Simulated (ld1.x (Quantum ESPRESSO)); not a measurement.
# carbon: ultrasoft pseudisation with LDA (PZ), scalar-relativistic reference atom.

Input for ld1.x (Quantum ESPRESSO) 7.5:

```
&input
   title='C', zed=6., rel=1, dft='PZ', iswitch=3,
   config='[He] 2s1.5 2p2.5',
   nld=2, rlderiv=3.15, eminld=-3.0, emaxld=5.0, deld=0.02
 /
 &inputp
   pseudotype=3, tm=.true., lloc=-2, rcloc=2.60,
   nlcc=.false.,
   which_augfun='PSQ', rmatch_augfun_nc=.true.,
   file_pseudopw='C.UPF', file_wfcaegen='ae.wfc', file_wfcncgen='nc.wfc', file_beta='beta', file_chi='chi', file_wfcusgen='us.wfc'
 /
4
2S  1  0   1.50   0.00  1.20  1.40  0.0
2S  1  0   0.00  -0.70  1.20  1.40  0.0
2P  2  1   2.50   0.00  2.25  2.90  0.0
2P  2  1   0.00  -0.10  2.25  2.90  0.0
 &test
   configts(1)='2s1.5 2p2.5'
 /
```

Command:

```bash
ld1.x < C.in > C.out
```

Resulting log (shortened: banner, matrices, multipoles, cross overlaps and the repeated all-electron block are left out):

```
Program LD1 v.7.5
     --------------------------- All-electron run ----------------------------

     C
     scalar relativistic calculation

     atomic number is  6.00
     dft =PZ   lsd =0 sic =0 latt =0  beta=0.20 tr2=1.0E-14
     Exchange-correlation= PZ
                           (   1   1   0   0   0   0   0)
     mesh =1073 r(mesh) = 100.30751 a.u. xmin = -7.00 dx = 0.01250
     1 Ry =  13.60569312 eV, c = 137.03599908

     n l     nl                  e(Ry)          e(Ha)          e(eV)
     1 0     1S 1( 2.00)       -19.9361        -9.9681      -271.2445
     2 0     2S 1( 1.50)        -1.0195        -0.5097       -13.8706
     2 1     2P 1( 2.50)        -0.4137        -0.2069        -5.6290

     final scf error:  6.4E-15 reached in  24 iterations

     Etot =     -74.578304 Ry,     -37.289152 Ha,   -1014.689521 eV

     Ekin =      74.166560 Ry,      37.083280 Ha,    1009.087458 eV
     Encl =    -174.456043 Ry,     -87.228022 Ha,   -2373.595385 eV
     Eh   =      35.122729 Ry,      17.561365 Ha,     477.869073 eV
     Exc  =      -9.411550 Ry,      -4.705775 Ha,    -128.050667 eV

     normalization and overlap integrals

     s(1S/1S) =  1.000000  <r> =   0.2726  <r2> =    0.1007  r(max) =   0.1752
     s(2S/2S) =  1.000000  <r> =   1.5794  <r2> =    3.0246  r(max) =   1.2162
     s(2P/2P) =  1.000000  <r> =   1.7833  <r2> =    4.1675  r(max) =   1.1862

     ------------------------ End of All-electron run ------------------------

     --------------------- Generating US pseudopotential ---------------------

      Generating local potential from pseudized AE potential:
      Matching radius rcloc =   2.6000
      Enforcing V''(0)=0 (lloc=-2)

      Local pseudo, rcloc= 2.607 Estimated cut-off energy=     4.56 Ry
      Wfc-us  2S rcutus= 1.395  Estimated cut-off energy=    23.50 Ry
      Wfc-us  2S rcutus= 1.395  Estimated cut-off energy=    24.18 Ry
      Wfc-us  2P rcutus= 2.881  Estimated cut-off energy=     9.75 Ry
      Wfc-us  2P rcutus= 2.881  Estimated cut-off energy=    15.72 Ry

     Q pseudized with Bessel functions
     Expected ecutrho=     130.3534 due to l1=  0   l2=  1

     ------------------- End of pseudopotential generation -------------------

     Computing logarithmic derivative in   3.16455
     Computing logarithmic derivative in   3.16455
     Computing the partial wave expansion
     R is outside the sphere for l=    0 j= 0.00
     R is outside the sphere for l=    0 j= 0.00
     R is outside the sphere for l=    1 j= 0.00
     R is outside the sphere for l=    1 j= 0.00

     ---------------------- Testing the pseudopotential ----------------------

     C
     scalar relativistic calculation

     atomic number is  6.00   valence charge is  4.00
     dft =PZ   lsd =0 sic =0 latt =0  beta=0.20 tr2=1.0E-14
     mesh =1073 r(mesh) = 100.30751 xmin = -7.00 dx = 0.01250

     n l     nl             e AE (Ry)        e PS (Ry)    De AE-PS (Ry)
     1 0     2S   1( 1.50)       -1.01947       -1.01947       -0.00000
     2 1     2P   1( 2.50)       -0.41372       -0.41372        0.00000

     eps = 3.3E-15  iter =  1

     Etot =     -74.578304 Ry,     -37.289152 Ha,   -1014.689521 eV
     Etotps =   -10.362925 Ry,      -5.181462 Ha,    -140.994776 eV

     Ekin =       3.211444 Ry,       1.605722 Ha,      43.693922 eV
     Encl =     -17.769923 Ry,      -8.884962 Ha,    -241.772126 eV
     Ehrt =       8.627032 Ry,       4.313516 Ha,     117.376745 eV
     Ecxc =      -2.707133 Ry,      -1.353566 Ha,     -36.832417 eV
     Epseu=      -1.724344 Ry,      -0.862172 Ha,     -23.460900 eV

     ---------------------- End of pseudopotential test ----------------------
```

Generation and configuration tests took about 0.78 s on one core of a shared server CPU.
